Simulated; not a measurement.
Consider the ligand exchange at the Si–C bond: `C[CH]([SiH3])[SnH3]` + `[OH][In]([SH])[O][SiH3]` → `[SiH3][O][In]([SH])[O][SiH3]` + `C[CH2][SnH3]`.

Isolated molecules relaxed with PBE0-D4/def2-TZVP; ΔE leaves out vibrations. CCSD(T)/CBS adds triple-zeta CCSD(T) − MP2 to the extrapolated MP2 energy (def2 sets, frozen cores). DFT in def2-TZVPP. def2 core potentials past Kr. For In, Sn outer-core shells are correlated without core-valence functions, which leaves a few kJ/mol of doubt a bond. One conformer a species, not always the lowest.

`C[CH]([SiH3])[SnH3]`:

Z-matrix (Å, degrees):
```
C
C 1 1.531
H 1 1.095 2 111.4
H 1 1.094 2 112.2 3 -120.2
H 1 1.094 2 111.5 3 119.4
Si 2 1.869 1 112.5 3 -58.3
Sn 2 2.160 1 110.8 3 176.8
H 2 1.096 1 110.1 3 61.5
H 6 1.490 2 110.0 1 -62.4
H 6 1.491 2 111.0 1 57.0
H 6 1.489 2 110.7 1 177.7
H 7 1.708 2 111.1 1 -172.9
H 7 1.709 2 109.4 1 66.0
H 7 1.711 2 108.1 1 -52.6
```

`[OH][In]([SH])[O][SiH3]`:

```xyz
10

O    -0.867   -1.178   -2.873
In   -0.396   -1.058   -0.970
S    -0.303   -2.827    0.573
O     0.027    0.794   -0.404
Si    0.470    1.480    1.004
H    -0.832   -0.312   -3.291
H     0.061   -1.990    1.562
H    -0.526    2.501    1.429
H     1.801    2.132    0.877
H     0.566    0.457    2.094
```

`[SiH3][O][In]([SH])[O][SiH3]`:

Z-matrix (Å, degrees):
```
Si
O 1 1.633
H 1 1.492 2 111.3
H 1 1.489 2 111.0 3 120.4
H 1 1.487 2 108.9 3 -119.7
In 2 1.963 1 136.8 3 -32.1
O 6 1.968 2 115.6 1 -7.1
S 6 2.343 2 123.1 1 172.9
Si 7 1.633 6 136.9 2 -6.7
H 8 1.345 6 91.8 2 179.7
H 9 1.487 7 108.9 6 -151.8
H 9 1.489 7 111.1 6 88.3
H 9 1.492 7 111.3 6 -32.1
```

`C[CH2][SnH3]`:

```xyz
11

C     0.635    0.505    1.274
C     0.211   -0.666    0.400
Sn   -0.724   -0.055   -1.438
H     1.355    1.151    0.763
H    -0.217    1.128    1.556
H     1.107    0.161    2.200
H     1.068   -1.290    0.135
H    -0.498   -1.312    0.924
H     0.361    0.911   -2.342
H    -2.119    0.875   -1.093
H    -1.178   -1.409   -2.378
```

CCSD(T)/CBS gives -99.1 kJ/mol.

Q: Another level gave -106.3 kJ/mol. Which?
A. HF/def2-TZVPP
B. CCSD(T)/def2-TZVPP
C. PBE/def2-TZVPP
D. B2PLYP/def2-TZVPP

A: D. B2PLYP -106.3, PBE -86.2, CCSD(T)/def2-TZVPP -101.7, HF/def2-TZVPP -132.9 kJ/mol.

Largest T1 diagnostic among the species: 0.016.

From PBE to PBE0 (25 % exact exchange), in def2-TZVPP and without D4, ΔE moves by −7.7 kJ/mol. The D4 term adds +4.1 kJ/mol with B3LYP and +2.0 kJ/mol with PBE0; it sums over pairs of atoms, weighted by their polarisabilities, and B3LYP, whose exchange is more repulsive, gets the larger term. In def2-TZVPP, CCSD(T) changes the Hartree–Fock value by +31.3 kJ/mol (the triples alone add +4.7 kJ/mol) and MP2 changes it by +33.0 kJ/mol.

B3LYP here is the variant with VWN-RPA as its local correlation; programs differ in this.

CCSD(T)/CBS has its own doubt, a few kJ/mol and more with outer-core shells, so smaller differences from it don't rank the levels.

Wall-clock times of runs on species here (10 to 14 atoms): PBE0-D4/def2-TZVPP single point (4 runs), 1.6 to 9.5 s each on 2 to 4 threads, plus one NVIDIA H100 GPU for 2 of the runs; CCSD(T)/def2-TZVPP single point (4 runs), 4.2 s to 2.8 min each on 2 to 4 threads, plus one NVIDIA H100 GPU for 2 of the runs; PBE0-D4/def2-TZVP relaxation (4 runs), 13 to 73 s each on 2 to 4 threads, plus one NVIDIA H100 GPU for 2 of the runs; PBE0-D4/def2-TZVP vibrational analysis (2 runs), 83 s to 2.3 min each on 4 threads. They ran on various AMD EPYC, Arm Neoverse and Intel Xeon processors. The hosts and some GPUs were shared, and the program was a development build.
